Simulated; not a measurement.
Reactions of `O=C(O[SiH3])[SiH2]F`.

Isolated molecules relaxed with PBE0-D4/def2-TZVP; ΔE leaves out vibrations. CCSD(T)/CBS adds triple-zeta CCSD(T) − MP2 to the extrapolated MP2 energy (def2 sets, frozen cores). This one scheme is used for every species. Functionals use def2-TZVPP. Each species was taken in one conformer, which may not be the lowest.

```
                                                                       reaction  CCSD(T)/CBS(def2) (kJ/mol)
                          `O=C(O[SiH3])[SiH2]F` + H₂ → `O=CO[SiH3]` + `F[SiH3]`                           ?
          `O=C(O[SiH3])[SiH2]F` + `N[SiH2]S` → `N[SiH2]S[SiH2]F` + `O=CO[SiH3]`                         -91
`O=C(O[SiH3])[SiH2]F` + `N[SiH2][SiH3]` → `F[SiH2]N[SiH2][SiH3]` + `O=CO[SiH3]`                         -97
          `O=C(O[SiH3])[SiH2]F` + `B[SiH2]O` → `B[SiH2]O[SiH2]F` + `O=CO[SiH3]`                           ?
                    `O=C(O[SiH3])[SiH2]F` + `NCF` → `FCN[SiH2]F` + `O=CO[SiH3]`                         -78
                    `O=C(O[SiH3])[SiH2]F` + CH₃NH₂ → `CN[SiH2]F` + `O=CO[SiH3]`                         -89
```

Task: Fill in the missing values. (Estimate.)

Result: Computed: `O=C(O[SiH3])[SiH2]F` + H₂ → `O=CO[SiH3]` + `F[SiH3]`: -32.1 kJ/mol; `O=C(O[SiH3])[SiH2]F` + `B[SiH2]O` → `B[SiH2]O[SiH2]F` + `O=CO[SiH3]`: -147.6 kJ/mol.

Largest T1 diagnostic: 0.016, for `O=CO[SiH3]`.

Wall times of runs on species here (2 to 13 atoms): PBE0-D4/def2-TZVPP single point (14 runs), 0.05 to 7.5 s each on 2 to 4 threads; PBE0-D4/def2-TZVP vibrational analysis (8 runs), 0.15 s to 3.2 min each on 2 threads. They ran on various AMD EPYC and Arm Neoverse processors (where recorded). Some hosts were shared, and the program was a development build.
